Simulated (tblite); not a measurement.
Compound: C2H10SeSi2.
Bonds: Si1–C2, C2–Si3, C2–C4, C4–Se5. Hydrogens: H6, H7, H8 on Si1; H9 on C2; H10, H11, H12 on Si3; H13, H14 on C4; H15 on Se5.

Computed with GFN2-xTB (tblite), gas phase: L-BFGS steps from a force-field or distance-geometry start until the largest atomic force falls under 0.01 eV/Å.

At the end of the run (lengths in Å): Se5–H15 1.449, C2–Si3 1.911, Si1–C2 1.912, C2–H9 1.096, Si3–H11 1.466, C4–Se5 1.982, Si3–H10 1.461, C2–C4–Se5 114.8°, Si1–C2–Si3 112.9°, Si1–C2–C4 112.6°, Si3–C2–C4 108.7°, Si1–C2–C4–Se5 59°, H9–C2–Si1–H6 -71°, H6–Si1–C2–Si3 47°.

**Question.** These geometries were met on the way; a selection of coordinates is given. Order them by energy above the end point, lowest first.
A. Se5–H15 1.489, C2–Si3 1.900, Si1–C2 1.910, C2–H9 1.082, Si3–H11 1.455, C4–Se5 1.993, Si3–H10 1.446, C2–C4–Se5 107.6°, Si1–C2–Si3 115.8°, Si1–C2–C4 114.4°, Si3–C2–C4 108.7°, Si1–C2–C4–Se5 61°, H9–C2–Si1–H6 -32°, H6–Si1–C2–Si3 85°
B. Se5–H15 1.433, C2–Si3 1.917, Si1–C2 1.926, C2–H9 1.096, Si3–H11 1.449, C4–Se5 2.014, Si3–H10 1.448, C2–C4–Se5 111.2°, Si1–C2–Si3 117.3°, Si1–C2–C4 113.7°, Si3–C2–C4 109.3°, Si1–C2–C4–Se5 60°, H9–C2–Si1–H6 -33°, H6–Si1–C2–Si3 85°
C. Se5–H15 1.553, C2–Si3 1.840, Si1–C2 1.850, C2–H9 1.134, Si3–H11 1.503, C4–Se5 1.973, Si3–H10 1.488, C2–C4–Se5 106.1°, Si1–C2–Si3 115.2°, Si1–C2–C4 115.5°, Si3–C2–C4 109.0°, Si1–C2–C4–Se5 60°, H9–C2–Si1–H6 -31°, H6–Si1–C2–Si3 85°
D. Se5–H15 1.452, C2–Si3 1.914, Si1–C2 1.915, C2–H9 1.097, Si3–H11 1.477, C4–Se5 1.997, Si3–H10 1.472, C2–C4–Se5 114.9°, Si1–C2–Si3 117.0°, Si1–C2–C4 113.4°, Si3–C2–C4 109.9°, Si1–C2–C4–Se5 59°, H9–C2–Si1–H6 -32°, H6–Si1–C2–Si3 84°
E. Se5–H15 1.452, C2–Si3 1.920, Si1–C2 1.920, C2–H9 1.096, Si3–H11 1.468, C4–Se5 1.982, Si3–H10 1.460, C2–C4–Se5 114.6°, Si1–C2–Si3 113.8°, Si1–C2–C4 113.4°, Si3–C2–C4 108.8°, Si1–C2–C4–Se5 64°, H9–C2–Si1–H6 -33°, H6–Si1–C2–Si3 84°

**Answer.** E (0.056 eV), D (0.093 eV), B (0.173 eV), A (0.287 eV), C (0.557 eV).

```tsv
step	E above end (eV)	rms distance from the end, all atoms (Å)	largest force (eV/Å)	rms shift of all bonds from the end (Å)
18	0.056	0.424	0.108	0.004
7	0.093	0.440	0.341	0.007
4	0.173	0.444	0.714	0.013
2	0.287	0.448	0.748	0.015
0	0.557	0.453	2.151	0.042
```

Rows stand in the order of the answer.

Timing: the GFN2-xTB geometry optimisation behind this (15 atoms in its input) took 1.4 s of wall time on one thread of Arm Neoverse N1, with a peak memory of 0.18 GiB. The host was shared with other jobs.
